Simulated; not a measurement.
Values are calculated unless marked as measured or tabulated.
Yb V, 66 electrons, occupied as [Xe] 4f12 (the NIST ground configuration). Code: a radial shooting solver on a logarithmic mesh with Libxc functionals. Model: scalar-relativistic Kohn-Sham, PBE, spin-polarised, spherical densities, finite nucleus; open shells are filled with parallel spins first (spin-orbit coupling, left out, can overturn this in heavy ions); Fermi nuclear charge, rms radius 5.3108 fm.

Unscreened Slater integrals over Kohn-Sham orbitals (eV). They are taken over the spin-up orbitals.

| integral | value |
|---|---|
| F0(4f,4f) | 36.337 |
| F2(4f,4f) | 17.306 |
| F4(4f,4f) | 10.864 |
| F6(4f,4f) | 7.8176 |
| F0(4f,5p) | 22.116 |
| F2(4f,5p) | 7.3684 |
| G2(4f,5p) | 3.5547 |
| G4(4f,5p) | 2.8039 |
| F0(4f,5s) | 24.773 |
| G3(4f,5s) | 4.2781 |
| F0(5p,5p) | 18.290 |
| F2(5p,5p) | 9.9069 |
| F0(5p,5s) | 19.505 |
| G1(5p,5s) | 13.076 |
| F0(5s,5s) | 21.085 |

Derived for the open shells (J is the average intra-shell exchange parameter used in DFT+U). 4f: F4/F2 = 0.628, F6/F2 = 0.452, J = (286 F2 + 195 F4 + 250 F6)/6435 = 1.402 eV.

Time and hardware: the run behind this took 0.32 s (wall time) on one thread (processor not recorded).
